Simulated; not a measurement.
Born–Oppenheimer molecular dynamics of C$_{3}$H$_{6}$FIn (11 atoms, charge 0, multiplicity 1). It starts from a relaxed structure.

All numbers below come from RKS r2SCANh-D4/def2-SVP.

```
ensemble                      : NVE (velocity Verlet)
time step                     : 0.5 fs
steps asked                   : 150
starting velocities drawn for : 500 K
seed                          : 145141
```

First frame:

```xyz
11
Properties=species:S:1:pos:R:3
C -1.976 0.259 0.499
In 0.076 0.623 1.055
C 1.679 -0.056 -0.213
C 1.474 -0.764 -1.321
F 0.249 -1.120 -1.739
H -2.023 -0.210 -0.491
H -2.543 1.200 0.488
H -2.449 -0.406 1.236
H 0.546 1.466 2.496
H 2.732 0.154 0.003
H 2.235 -1.146 -2.012
```

Question: What does the run give?

Answer: All steps were run.

```yaml
steps_done: 150
time_covered: 75 fs
mean_temperature_over_the_second_half: 271 K
spread_of_the_potential_energy_over_the_second_half: 5.5 meV per atom
mean_potential_energy_of_the_second_half_above_the_start: 24.3 meV per atom
```

The conserved energy stayed within 0.2 meV per atom of its start (net change 0.16 meV per atom), so the integration is sound. The temperature averaged 0.54 of the 500 K drawn at the start: a run that starts near a minimum puts about half its kinetic energy into the potential. A run of 0.075 ps of so small a system gives no equilibrium averages.

Question: What happens to the structure?

Answer: The same pairs are bonded in the first frame and the last. Pairs count as bonded within 1.25 times the sum of covalent radii (0.12 Å more for H–H). The details hang on the random start.

Question: How do temperature and energy run in time?

Answer: 
```
time (fs)  T (K)  potential energy less start (eV)  conserved less start (meV/atom)
      0.0    500                             0.000                             0.00
      2.5    366                             0.157                             0.17
      5.0    300                             0.234                             0.09
      7.5    218                             0.330                             0.19
     10.0    269                             0.269                             0.06
     12.5    222                             0.325                             0.17
     15.0    258                             0.282                             0.08
     17.5    234                             0.310                             0.14
     20.0    250                             0.292                             0.08
     22.5    199                             0.352                             0.15
     25.0    218                             0.329                             0.12
     27.5    282                             0.255                             0.10
     30.0    304                             0.229                             0.09
     32.5    239                             0.305                             0.12
     35.0    179                             0.375                             0.16
     37.5    242                             0.302                             0.10
     40.0    298                             0.236                             0.13
     42.5    336                             0.192                             0.06
     45.0    269                             0.271                             0.17
     47.5    313                             0.218                             0.04
     50.0    247                             0.296                             0.17
     52.5    269                             0.269                             0.06
     55.0    221                             0.326                             0.18
     57.5    307                             0.224                             0.03
     60.0    222                             0.325                             0.16
     62.5    201                             0.348                             0.08
     65.0    169                             0.387                             0.19
     67.5    323                             0.207                             0.06
     70.0    353                             0.172                             0.11
     72.5    315                             0.216                             0.07
     75.0    200                             0.350                             0.16
```

The run took 15 min on 2 threads of Arm Neoverse N1 (shared host), peak memory 0.25 GiB.
